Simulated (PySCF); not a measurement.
## ²⁹Si chemical shifts

PySCF 2.14.0 with density-fitted response routines calculation with shieldings: GIAO PBE0/pcSseg-1 and GFN2-xTB structure; isolated molecule, one averaged value for each set of equivalent atoms, relativity neglected, single conformer.

Shieldings were converted by a linear fit to measured shifts: ²⁹Si (scatter 8.9 ppm rms, 25.8 ppm with the 6 outliers that the fit left out vs TMS, solution or neat liquid). Occasional misses reach two or three times the rms, and more in compound classes unlike the fitted ones.

(1) Give the ²⁹Si shifts of `F[Si@@H](O[SiH3])[SiH2][SiH3]`, `N#CC/C(=C/[SiH3])C[SiH3]`, `C/N=C/[SiH3]`.

(2) Order these by ²⁹Si shift, lowest first.
A. [SiH3][C@@H]1CC=C[C@H]1Cl
B. C/N=C/[SiH3]
C. CO[Si](F)(OC)C(=O)O
D. CCC1=C[SiH2][C@@H]1Cl
E. ClC[SiH]1CC=CC1

Results:

(1) 
```csv
compound,environment,δ (ppm)
[F:1][Si@@H:2]([O:3][SiH3:4])[SiH2:5][SiH3:6],"Si2: silicon bonded to F, O, Si, H",-6.1
[F:1][Si@@H:2]([O:3][SiH3:4])[SiH2:5][SiH3:6],"Si4: silicon bonded to O, 3 H",-41.5
[F:1][Si@@H:2]([O:3][SiH3:4])[SiH2:5][SiH3:6],"Si6: silicon bonded to Si, 3 H",-104.9
[F:1][Si@@H:2]([O:3][SiH3:4])[SiH2:5][SiH3:6],"Si5: silicon bonded to 2 Si, 2 H",-118.7
[N:1]#[C:2][CH2:3]/[C:4](=[CH:5]/[SiH3:6])[CH2:7][SiH3:8],"Si8: silicon bonded to C, 3 H",-64.9
[N:1]#[C:2][CH2:3]/[C:4](=[CH:5]/[SiH3:6])[CH2:7][SiH3:8],"Si6: silicon bonded to C, 3 H",-79.8
C/N=C/[SiH3],"silicon bonded to C, 3 H",-69.5
```

(2) C (-78.3 ppm, silicon bonded to C, F, 2 O), B (-69.5 ppm, silicon bonded to C, 3 H), A (-61.1 ppm, silicon bonded to C, 3 H), D (-34.0 ppm, silicon bonded to 2 C, 2 H, in a 4-membered ring), E (-9.8 ppm, silicon bonded to 3 C, H, in a 5-membered ring).

Cost: 8 timed runs behind this (PBE0/pcSseg-1 NMR shielding; inputs of 11 to 19 atoms) took 7.4 to 46 s of wall time each (median 32 s), on one thread of various Arm Neoverse and Intel Xeon processors (where recorded). Some hosts were shared, so the times are rough.
